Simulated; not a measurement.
Relaxation path of C2H3FSi2 (drawn as [CH][Si@]1(F)C=[SiH]1). Method: PBE0/def2-TZVP, restricted as run.

```xyz
8

F     -0.8981     1.9569    -0.5123
C     -1.8511    -0.8535     0.2978
Si     1.2939     0.0292     0.6042
C      0.8916    -0.3392    -1.1160
Si    -0.4997     0.3731    -0.0930
H     -2.4187    -0.5056     1.1850
H      2.2597     0.0525     1.7127
H      1.2223    -0.7135    -2.0784
```
Charge 0, spin multiplicity 1.

Energy above the end point at the optimiser's evaluations (trial steps that it rejected included):

(evaluation, kcal/mol): (1, 107.86); (2, 86.50); (3, 80.94); (4, 74.96); (5, 64.59); (6, 49.09); (7, 29.74); (8, 12.42); (9, 6.14); (10, 3.00); (11, 1.61); (12, 0.30); (13, 2.16); (14, 0.02); (15, 0.02); (16, 0.00)

Distances along the way (Å):

| evaluation | C2–Si3 |
|---|---|
| 1 | 3.28 |
| 4 | 3.09 |
| 7 | 2.13 |
| 10 | 1.79 |
| 13 | 1.78 |
| 16 | 1.77 |

Outcome: it rearranges (formed C2–Si3); minimum (C2v). Another start of this set ends 17.2 kcal/mol lower at this level (F[SiH2]C1=[Si]=C1; Cs).
